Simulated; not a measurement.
CHCl₃Mo⁺, that is Mo(CH)Cl3 with one electron fewer. Charge 1, multiplicity 2. Geometry PBE0-D4/def2-SVP, that of the neutral singlet; atoms count from 1.

```xyz
6

Mo    0.197    0.119   -0.424
C    -0.497   -0.300    1.068
H    -0.944   -0.569    2.030
Cl    0.893    2.243   -0.109
Cl   -1.509   -0.106   -1.886
Cl    1.859   -1.388   -0.678
```

In the def2 sets Mo takes a core potential; there is no spin–orbit coupling.

Q: Estimate the Mulliken populations from the PBE0/def2-TZVP orbitals of the program.

A: 
| atom | charge (e) | spin (α − β) | d electrons |
| --- | --- | --- | --- |
| Mo1 | 0.84 | 0.07 | 4.07 |
| C2 | 0.20 | 0.54 | – |
| H3 | 0.26 | -0.01 | – |
| Cl4 | -0.15 | -0.02 | – |
| Cl5 | -0.08 | 0.21 | – |
| Cl6 | -0.08 | 0.21 | – |
Mulliken values and Mayer orders depend strongly on the basis.

Q: Where does the spin sit?

A: Summed by element: Mo 0.07, C 0.54, H -0.01, Cl 0.40, of 1 unpaired in all. Largest on single atoms: C2 0.54, Cl5 0.21, Cl6 0.21.

Q: And the Mayer bond orders between bonded heavy atoms (over 0.3)?

A: Mo1–C2 2.17 (1.70 Å); Mo1–Cl4 1.42 (2.26 Å); Mo1–Cl5 1.43 (2.26 Å); Mo1–Cl6 1.43 (2.26 Å).
